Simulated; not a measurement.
## Nudged elastic band run: Pt4CS8O

input.yaml

```yaml
crystal:
  lattice:
    - [7.14, 0.0, 0.0]
    - [-3.57, 6.183421, 0.0]
    - [0.0, 0.0, 15.9]
  atoms:
    - { symbol: Pt, position: [0.00514413, 0.00046724, 0.14044137] }
    - { symbol: S, position: [0.33634938, 0.16606299, 0.21863939] }
    - { symbol: S, position: [0.17247975, 0.33542137, 0.06406253] }
    - { symbol: Pt, position: [0.0048257, 0.50028714, 0.14188561] }
    - { symbol: S, position: [0.33810008, 0.66693495, 0.21926037] }
    - { symbol: S, position: [0.17245587, 0.83282056, 0.06408059] }
    - { symbol: Pt, position: [0.50473165, 0.00026589, 0.14192744] }
    - { symbol: S, position: [0.83903412, 0.16574741, 0.21830469] }
    - { symbol: S, position: [0.67134419, 0.33356301, 0.06466184] }
    - { symbol: Pt, position: [0.50474231, 0.50024536, 0.14192698] }
    - { symbol: S, position: [0.83905922, 0.66905404, 0.21832686] }
    - { symbol: S, position: [0.66983633, 0.83280582, 0.06395745] }
    - { symbol: C, position: [0.75160659, 0.37258243, 0.38608516] }
    - { symbol: O, position: [0.89729747, 0.44498378, 0.42964752] }
basis:
  ecutwfc: 420.0
kpoints:
  mp_grid: { grid: [2, 2, 1] }
hamiltonian:
  xc: pbe
  dispersion: d3bj
scf:
  occupations: { method: gaussian, width: 0.05 }
  lower_state_search: "off"
neb:
  images: 5
  f_tol: 0.05
  initial_path: idpp
  max_iterations: 80
  final_atoms:
    - { symbol: Pt, position: [0.0048001, 0.06164843, 0.13217816] }
    - { symbol: S, position: [0.30825482, 0.17810012, 0.22073755] }
    - { symbol: S, position: [0.2171926, 0.38051855, 0.04626652] }
    - { symbol: Pt, position: [0.01433005, 0.48312925, 0.13215257] }
    - { symbol: S, position: [0.32423864, 0.65710823, 0.22173438] }
    - { symbol: S, position: [0.13124617, 0.84102872, 0.07956804] }
    - { symbol: Pt, position: [0.4706974, -0.00321941, 0.15043232] }
    - { symbol: S, position: [0.7668406, 0.1413842, 0.25271593] }
    - { symbol: S, position: [0.65709589, 0.32639087, 0.0688662] }
    - { symbol: Pt, position: [0.50507877, 0.50743261, 0.14586795] }
    - { symbol: S, position: [0.78208198, 0.58000915, 0.28577444] }
    - { symbol: S, position: [0.65679202, 0.85053603, 0.07237637] }
    - { symbol: C, position: [0.84062972, 0.40661979, 0.23874182] }
    - { symbol: O, position: [0.65405478, 0.50598047, 0.36453742] }
  order_check: true
```

Run as:

```bash
$ dft run input.yaml --threads 2 --pin off --max-ram 5120MiB --backend cpu --events-out ev --progress --plain --runs-dir out
```

Output, in part (warnings, iteration lines):

```
NEB end point (image 0): max|allowed force component| = 2.213e-2 eV/Å (the criterion of neb.relax_end_points is 1.000e-2)
NEB end point (image 6): max|allowed force component| = 1.211e-2 eV/Å (the criterion of neb.relax_end_points is 1.000e-2)
NEB iter   1: max|band force component| = 1.014e1 eV/Å  barrier→ = 9.3326 eV  barrier← = 5.5675 eV  Δτ_max = 0.2000 Å  (79 SCF iters)
NEB iter   2: max|band force component| = 9.622e0 eV/Å  barrier→ = 7.8187 eV  barrier← = 4.0536 eV  Δτ_max = 0.2000 Å  (61 SCF iters)
NEB iter   3: max|band force component| = 9.642e0 eV/Å  barrier→ = 6.3155 eV  barrier← = 2.5504 eV  Δτ_max = 0.1037 Å  (59 SCF iters)
NEB iter   4: max|band force component| = 2.027e0 eV/Å  barrier→ = 5.9822 eV  barrier← = 2.2171 eV  Δτ_max = 0.1027 Å  (50 SCF iters)
NEB iter   5: max|band force component| = 1.536e0 eV/Å  barrier→ = 5.6919 eV  barrier← = 1.9268 eV  Δτ_max = 0.2000 Å  (49 SCF iters)
NEB iter   6: max|band force component| = 1.132e0 eV/Å  barrier→ = 5.5480 eV  barrier← = 1.7829 eV  Δτ_max = 0.2000 Å  (51 SCF iters)
NEB iter   7: max|band force component| = 1.809e0 eV/Å  barrier→ = 5.3063 eV  barrier← = 1.5412 eV  Δτ_max = 0.0995 Å  (50 SCF iters)
NEB iter   8: max|band force component| = 1.349e0 eV/Å  barrier→ = 5.3544 eV  barrier← = 1.5893 eV  Δτ_max = 0.0998 Å  (46 SCF iters)
[... lines left out ...]
```

It converged. Neighbouring images differ by up to 4.0 eV, so the band resolves the path poorly. By the program's own check the climbing image is a first-order saddle point (lowest curvatures found: -9.05 and 0.43 eV/Å²). Limits of this set-up: coarse k mesh, slab without dipole correction.

Final band (atoms are numbered from 1 in the order of the input):

```json
{"image": "0", "path coordinate (Å)": "0.00", "energy (eV)": "0.00", "Pt1–S11 (Å)": "2.39", "C13–O14 (Å)": "1.14", "Pt4–C13 (Å)": "4.19"}
{"image": "1", "path coordinate (Å)": "1.41", "energy (eV)": "0.02", "Pt1–S11 (Å)": "2.40", "C13–O14 (Å)": "1.14", "Pt4–C13 (Å)": "4.60"}
{"image": "2", "path coordinate (Å)": "2.82", "energy (eV)": "0.09", "Pt1–S11 (Å)": "2.37", "C13–O14 (Å)": "1.14", "Pt4–C13 (Å)": "3.59"}
{"image": "3", "path coordinate (Å)": "4.24", "energy (eV)": "1.65", "Pt1–S11 (Å)": "2.31", "C13–O14 (Å)": "1.18", "Pt4–C13 (Å)": "2.92"}
{"image": "4", "path coordinate (Å)": "5.65", "energy (eV)": "5.61", "Pt1–S11 (Å)": "2.38", "C13–O14 (Å)": "1.71", "Pt4–C13 (Å)": "2.60"}
{"image": "5", "path coordinate (Å)": "7.17", "energy (eV)": "3.80", "Pt1–S11 (Å)": "3.16", "C13–O14 (Å)": "2.72", "Pt4–C13 (Å)": "2.02"}
{"image": "6", "path coordinate (Å)": "8.69", "energy (eV)": "3.77", "Pt1–S11 (Å)": "3.85", "C13–O14 (Å)": "2.69", "Pt4–C13 (Å)": "2.01"}
```

Time of the run: 37 min on 2 threads of Arm Neoverse V2, on a shared host, peak memory 1.8 GiB.
